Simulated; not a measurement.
`F[C@H]1COC[C@@H]1F` → `F[C@@H]1CCO[C@H]1F`  (isomerisation)

Program: an electronic-structure code. Geometries: PBE0-D4/def2-TZVP. ΔE: electronic, gas phase. CBS: MP2 limit from def2 TZ/QZ plus the TZ coupled-cluster correction, frozen cores. Functionals use def2-TZVPP.

(1) Is it downhill or uphill in electronic energy at CCSD(T)/CBS, and by how much? (Best estimate.)

(2) What do these levels give: PBE0-D4, CAM-B3LYP, LC-ωPBE, RPA@PBE/def2-TZVPP, MP2/def2-SVP, CCSD/def2-SVP? (Best estimate.)

Largest T1 diagnostic among the species: 0.012.

Answers

(1) The calculation gave: Downhill: ΔE = -10.1 kcal/mol.

(2) The program gave: PBE0-D4 -10.2, CAM-B3LYP -9.9, LC-ωPBE -10.3, RPA@PBE/def2-TZVPP -9.7, MP2/def2-SVP -11.4, CCSD/def2-SVP -10.7 kcal/mol.

At CCSD(T), def2-SVP lies −0.7 kcal/mol from the extrapolated value and def2-TZVPP −0.1 kcal/mol. Leaving LDA and LC-ωPBE aside and taking each functional with its dispersion term where it has one, the values, not all of them listed here, spread over 0.9 kcal/mol, from r2SCAN-D4 to BHLYP-D4.

Wall times of runs on species here (13 atoms): LC-wPBE/def2-TZVPP single point (2 runs), 1.4 to 3.5 s each; CCSD(T)/def2-TZVPP single point (2 runs), 5.5 to 12 min each. They ran on 4 threads of AMD EPYC 9R45 or Intel Xeon Platinum 8259CL. The hosts were shared with other jobs. The program was a development build.
